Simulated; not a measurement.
Results of a calculation; reference values are marked as such.
Tl2+, 79 electrons, occupied as [Xe] 4f14 5d10 6s1 (the NIST ground configuration).

Code: a radial shooting solver on a logarithmic mesh with Libxc functionals. Model: Dirac Kohn-Sham, Wu-Cohen GGA, spin-unpolarised, spherical densities, finite nucleus; Fermi nuclear charge, rms radius 5.4759 fm.

Energy parts (eV):
total: -551881.64
kinetic: 638906.10
electron-nucleus: -1392674.77
Hartree: 212229.10
exchange-correlation: -10342.07

Orbitals (lengths in bohr, moments of r in powers of bohr; r(90%) holds 90 % of the orbital's charge):
| orbital | occ. | eigenvalue (eV) | r(90%) |
|---|---|---|---|
| 1s1/2 | 2 | -85443.78 | 0.0299 |
| 2s1/2 | 2 | -15216.04 | 0.107 |
| 2p1/2 | 2 | -14614.08 | 0.0934 |
| 2p3/2 | 4 | -12548.50 | 0.105 |
| 3s1/2 | 2 | -3645.079 | 0.261 |
| 3p1/2 | 2 | -3371.984 | 0.252 |
| 3p3/2 | 4 | -2912.816 | 0.275 |
| 3d3/2 | 4 | -2459.341 | 0.248 |
| 3d5/2 | 6 | -2361.266 | 0.254 |
| 4s1/2 | 2 | -827.2006 | 0.562 |
| 4p1/2 | 2 | -709.2645 | 0.571 |
| 4p3/2 | 4 | -597.5815 | 0.620 |
| 4d3/2 | 4 | -404.4273 | 0.646 |
| 4d5/2 | 6 | -383.5907 | 0.662 |
| 5s1/2 | 2 | -148.5282 | 1.25 |
| 4f5/2 | 6 | -134.2433 | 0.740 |
| 4f7/2 | 8 | -129.6435 | 0.751 |
| 5p1/2 | 2 | -108.8776 | 1.36 |
| 5p3/2 | 4 | -88.6032 | 1.50 |
| 5d3/2 | 4 | -34.5553 | 2.03 |
| 5d5/2 | 6 | -32.2994 | 2.11 |
| 6s1/2 | 1 | -25.4262 | 3.27 |

The highest occupied level is 6s1/2 at -25.426 eV. Summed over all electrons, <r^2> = 44.09 bohr^2, which gives a Langevin (diamagnetic) susceptibility term of -34.9 x 10^-6 cm^3/mol. The density falls to 0.001 e/bohr^3 at r = 3.60 bohr. The electron density at the nucleus is 2.521e+06 e/bohr^3.

Run on one thread of a shared host, so times are rough (Arm Neoverse V2): 0.15 s of CPU time, 0.15 s wall, 15 iterations on 2299 mesh points.
